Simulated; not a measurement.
Species: Md IV. Configuration: [Rn] 5f11 7f1 (not the ground configuration).

All-electron calculation, non-relativistic Kohn-Sham, BLYP, spin-polarised, spherical densities, point nucleus; open shells are filled with parallel spins first (spin-orbit coupling, left out, can overturn this in heavy ions); relativity is left out, which matters for an element this heavy. Program: a radial shooting solver on a logarithmic mesh with Libxc functionals.

Energy parts (hartree):
part                       energy
total                 -32033.4750
kinetic                32028.6484
electron-nucleus      -75874.0488
Hartree                12319.4818
exchange-correlation    -507.5565

Orbitals (lengths in bohr, moments of r in powers of bohr; <r^-3> diverges for s and p1/2; r(max) is where P^2 peaks; r(90%) holds 90 % of the orbital's charge):
orbital  occ.  eigenvalue (hartree)   <1/r>    r(max)  <r^-3>  r(90%)
1s down     1             -4483.253   100.4  0.009938       -  0.0266
1s up       1             -4483.253   100.4  0.009938       -  0.0266
2s up       1             -793.5739   23.91   0.05363       -  0.0955
2s down     1             -793.5717   23.91   0.05363       -  0.0955
2p up       3             -770.3130   23.97   0.04145   37670  0.0846
2p down     3             -770.3117   23.97   0.04145   37670  0.0846
3s up       1             -207.1560   9.496    0.1441       -   0.224
3s down     1             -207.1307   9.497    0.1441       -   0.224
3p up       3             -195.5299   9.468    0.1347    8703   0.217
3p down     3             -195.5065   9.468    0.1347    8703   0.217
3d up       5             -173.7913   9.431    0.1046    1601   0.193
3d down     5             -173.7739   9.431    0.1046    1601   0.193
4s up       1             -55.78075   4.383    0.3105       -   0.459
4s down     1             -55.77114   4.383    0.3105       -   0.459
4p up       3             -50.23169   4.313    0.3063    2353   0.461
4p down     3             -50.22146   4.313    0.3063    2353   0.461
4d up       5             -39.83295   4.177    0.2926   402.8   0.462
4d down     5             -39.82077   4.177    0.2926   402.8   0.462
4f up       7             -25.28015   3.973    0.2436   109.3   0.451
4f down     7             -25.26093   3.973    0.2436   109.3   0.451
5s up       1             -13.39193   2.097    0.6224       -   0.915
5s down     1             -13.31649   2.099    0.6220       -   0.914
5p up       3             -11.10935   2.010    0.6365   608.7   0.953
5p down     3             -11.03234   2.012    0.6361   610.3   0.952
5d up       5              -7.03977   1.817    0.6698   89.62    1.05
5d down     5              -6.96061   1.818    0.6692   89.80    1.05
6s up       1              -2.87232  0.9029     1.313       -    2.02
6s down     1              -2.83237  0.8966     1.318       -    2.03
6p up       3              -2.20173  0.8126     1.420   101.0    2.25
6p down     3              -2.16926  0.8059     1.428   98.68    2.27
5f up       7              -2.15777   1.394    0.7640   15.08    1.44
5f down     4              -2.08381   1.388    0.7639   14.98    1.46
7f up       1              -0.30513  0.1817     7.414  0.2651    10.2

The highest occupied level is 7f up at -8.303 eV. The density falls to 0.001 e/bohr^3 at r = 3.38 bohr. Spin moment in Bohr magnetons: 4. The spin density at the nucleus is -0.275 e/bohr^3 (1s 0.002, 2s -0.310, 3s -0.585, 4s -0.110, 5s -1.658, 6s 2.385). Summed over all electrons, <r^2> = 105.9 bohr^2, which gives a Langevin (diamagnetic) susceptibility term of -83.9 x 10^-6 cm^3/mol. Virial ratio -V/T = 2.00015. The electron density at the nucleus is 7.461e+05 e/bohr^3.

Time and hardware: the calculation behind this needed 0.37 s on one thread (processor not recorded).
